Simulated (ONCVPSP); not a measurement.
## PW91 ONCV dataset for Fm, scalar-relativistic all-electron reference.

```json
{"Element": "fermium (Fm)", "Generator": "ONCVPSP 4.0.1", "Type": "optimised norm-conserving Vanderbilt (ONCV)", "Functional": "PW91", "Relativity": "scalar-relativistic", "Frozen core": "[Xe] 4f14 5d10 6s2", "Valence charge": "20", "Reference configuration": "5f12 6p6 7s1.75 (charge +0.25)", "Partial waves": "7s: rc 3.35 bohr, ncon 3, nbas 6, qcut 1.9 1/bohr, 2 projectors, debl 1.5 Ha; 6p: rc 2.15 bohr, ncon 4, nbas 8, qcut 6.8 1/bohr, 2 projectors, debl 3 Ha; d scattering state at 0.19 Ha: rc 3.40 bohr, ncon 3, nbas 8, qcut 2.5 1/bohr, 2 projectors, debl 2.9 Ha; 5f: rc 1.60 bohr, ncon 4, nbas 9, qcut 8.8 1/bohr, local", "Local potential": "the f channel", "Core correction": "none"}
```

In the d channel the program set the typed energies aside and used -0.068, 2.832 Ha.

Results:

```json
{
  "Cutoffs needed": "39 Ha and 125 Ha (the cutoffs (Ha) at which the residual kinetic energy of the hardest occupied pseudo-wave falls to 1 and 0.1 mHa per electron)",
  "Ghost test": "ghosts flagged at negative energy: s at -222.0 eV, p at -148.9 eV, d at -938.0 eV, s at -1.59 eV (a further GHOST(-) flag falls on a real empty level of the atom); GHOST(+) flagged for d at 77.0 eV, d at 295.7 eV; a true bound ghost makes a file unfit for plane-wave use",
  "Configuration tests": "1 of 4 tests not solved or not reliable"
}
```

Generation and tests took about 6.3 s on one core of a shared server CPU.
